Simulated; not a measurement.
Cn0.125+, configuration [Hg] 5f14 6p5.875 6d10 7s2 (fractional occupations, a model configuration).

All-electron calculation, Dirac Kohn-Sham, PBE, spin-unpolarised, spherical densities, finite nucleus; open shells are shared between the two j in proportion to 2j + 1; Fermi nuclear charge, rms radius 6.07 fm (estimated from 0.836 A^(1/3) + 0.57 fm). Program: a radial shooting solver on a logarithmic mesh with Libxc functionals.

Energy parts (hartree):
| part | energy |
|---|---|
| total | -47355.6872 |
| kinetic | 67576.0419 |
| electron-nucleus | -131128.1510 |
| Hartree | 16899.6240 |
| exchange-correlation | -703.2022 |

Orbitals (lengths in bohr, moments of r in powers of bohr; r(max) is where P^2 peaks; r(90%) holds 90 % of the orbital's charge):
orbital,occ.,eigenvalue (hartree),r(max),r(90%),<r^2>
1s1/2,2,-7031.492,0.005281,0.0187,0.0001411
2s1/2,2,-1428.240,0.03464,0.0652,0.002001
2p1/2,2,-1392.947,0.02255,0.0548,0.001285
2p3/2,4,-994.5618,0.03458,0.0728,0.002433
3s1/2,2,-382.3165,0.09979,0.159,0.01324
3p1/2,2,-364.6617,0.09065,0.151,0.01153
3p3/2,4,-268.4059,0.1139,0.184,0.01750
3d3/2,4,-240.3295,0.08610,0.163,0.01281
3d5/2,6,-223.8781,0.09178,0.171,0.01432
4s1/2,2,-108.9422,0.2211,0.329,0.05958
4p1/2,2,-100.2306,0.2152,0.326,0.05769
4p3/2,4,-72.83297,0.2578,0.387,0.08175
4d3/2,4,-59.19012,0.2438,0.383,0.07759
4d5/2,6,-54.76377,0.2547,0.399,0.08442
4f5/2,6,-36.85994,0.2082,0.381,0.07232
4f7/2,8,-35.55874,0.2128,0.388,0.07532
5s1/2,2,-28.08491,0.4407,0.639,0.2308
5p1/2,2,-24.18131,0.4444,0.654,0.2391
5p3/2,4,-16.35553,0.5245,0.774,0.3354
5d3/2,4,-10.64643,0.5421,0.833,0.3790
5d5/2,6,-9.53832,0.5647,0.870,0.4131
5f5/2,6,-2.82067,0.6081,1.06,0.5746
5f7/2,8,-2.58847,0.6206,1.09,0.6030
6s1/2,2,-4.99786,0.8748,1.31,0.9648
6p1/2,1.95833,-3.59550,0.9182,1.41,1.105
6p3/2,3.91667,-1.98272,1.114,1.76,1.699
6d3/2,4,-0.42231,1.344,2.51,3.190
6d5/2,6,-0.30396,1.432,2.78,3.847
7s1/2,2,-0.38339,2.067,3.59,6.755

The highest occupied level is 6d5/2 at -8.271 eV. The electron density at the nucleus is 3.499e+07 e/bohr^3. The density falls to 0.001 e/bohr^3 at r = 4.27 bohr. Summed over all electrons, <r^2> = 77.33 bohr^2, which gives a Langevin (diamagnetic) susceptibility term of -61.2 x 10^-6 cm^3/mol.

Timing: the calculation behind this took 0.22 s on one thread (processor not recorded).
